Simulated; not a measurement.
Reaction (isomerisation): `C[SiH2]C=C(F)F` → `C=CC[SiH](F)F`

Computed with an electronic-structure code on PBE0-D4/def2-TZVP structures; ΔE is electronic, products minus reactants. CBS: MP2 limit from def2 TZ/QZ plus the TZ coupled-cluster correction, frozen cores. Functionals use def2-TZVPP. B3LYP here is the variant with VWN-RPA as its local correlation; programs differ in this. Each species was taken in one conformer, which may not be the lowest.

| level | ΔE (kJ/mol) | difference from CCSD(T)/CBS |
| --- | --- | --- |
| PBE-D4 | -335.9 | 50.3 |
| r2SCAN-D4 | -355.7 | 30.5 |
| PBE0-D4 | -349.2 | 37.0 |
| B3LYP-D4 | -364.6 | 21.6 |
| ωB97X-V | -357.0 | 29.2 |
| B2PLYP | -374.7 | 11.5 |
| PBE | -335.0 | 51.2 |
| r2SCAN | -355.5 | 30.7 |
| B3LYP | -363.1 | 23.1 |
| MP2/def2-TZVPP | -389.7 | -3.5 |
| SCS-MP2/def2-TZVPP | -386.5 | -0.3 |
| CCSD/def2-TZVPP | -379.9 | 6.3 |
| HF/def2-QZVPP | -390.7 | -4.5 |
| SCS-MP2/def2-QZVPP | -394.3 | -8.1 |
| HF/CBS(def2) | -391.3 | -5.1 |
| CCSD/CBS(def2) | -390.7 | -4.5 |
| CCSD(T)/CBS | -386.2 | 0 |

Largest T1 diagnostic among the species: 0.012.

From PBE to PBE0 (25 % exact exchange), in def2-TZVPP and without D4, ΔE moves by −13.4 kJ/mol.

CCSD(T)/CBS has its own doubt, a few kJ/mol and more with outer-core shells, so smaller differences from it don't rank the levels.

Wall times of runs on species here (12 atoms): PBE-D4/def2-TZVPP single point (2 runs), 4.8 to 5.5 s each; r2SCAN-D4/def2-TZVPP single point (2 runs), 9.5 to 10 s each; MP2/def2-QZVPP single point (2 runs), 48 to 53 s each; CCSD(T)/def2-TZVPP single point (2 runs), 9.4 to 9.8 min each. They ran on 4 threads of Arm Neoverse N1. The hosts were shared, and the program was a development build.
